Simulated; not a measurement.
Results of a calculation; reference values are marked as such.
Problem. Species: Fl I. Configuration: [Rn] 5f14 6d10 7s2 7p2 (a chosen configuration; the ground configuration is not known). Code: a radial shooting solver on a logarithmic mesh with Libxc functionals. Model: Dirac Kohn-Sham, LDA (Slater exchange, Perdew-Wang correlation), spin-unpolarised, spherical densities, point nucleus; open shells fill j = l - 1/2 first. Some entries of the table are withheld. Estimate them.

orbital,occ.,eigenvalue (Ry),<r^2> (bohr^2)
1s1/2,2,-14907.06,0.0001295
2s1/2,2,-3058.015,0.001837
2p1/2,2,-2961.582,0.001182
2p3/2,4,-2072.727,0.002336
3s1/2,2,-821.8337,0.01227
3p1/2,2,-779.6685,0.01074
3p3/2,4,-563.8540,0.01676
3d3/2,4,-506.1214,(1)
3d5/2,6,-470.4530,(2)
4s1/2,2,(3),0.05528
4p1/2,2,-216.9124,(4)
4p3/2,4,-155.0400,(5)
4d3/2,4,-126.8702,0.07369
4d5/2,6,-117.1806,0.08042
4f5/2,6,-80.23251,(6)
4f7/2,8,-77.36423,(7)
5s1/2,2,-62.50780,0.2123
5p1/2,2,-53.79955,0.2207
5p3/2,4,-35.77711,0.3160
5d3/2,4,-23.85262,0.3536
5d5/2,6,-21.36273,0.3863
6s1/2,2,-11.81739,0.8635
6p1/2,2,-8.64997,0.9836
5f5/2,6,-7.21631,(8)
5f7/2,8,-6.67428,(9)
6p3/2,4,-4.73035,1.526
6d3/2,4,-1.26057,2.583
7s1/2,2,-1.00662,5.456
6d5/2,6,-0.94555,3.044
7p1/2,2,-0.38007,9.102
7p3/2,0,-0.11352,21.46

Solution. 
(1) 3d3/2 <r^2> (bohr^2): 0.01223
(2) 3d5/2 <r^2> (bohr^2): 0.01374
(3) 4s1/2 eigenvalue (Ry): -236.6612
(4) 4p1/2 <r^2> (bohr^2): 0.05379
(5) 4p3/2 <r^2> (bohr^2): 0.07794
(6) 4f5/2 <r^2> (bohr^2): 0.06839
(7) 4f7/2 <r^2> (bohr^2): 0.07132
(8) 5f5/2 <r^2> (bohr^2): 0.5161
(9) 5f7/2 <r^2> (bohr^2): 0.5410

Run time: the run behind this took 0.3 s of wall time on one thread (processor not recorded).
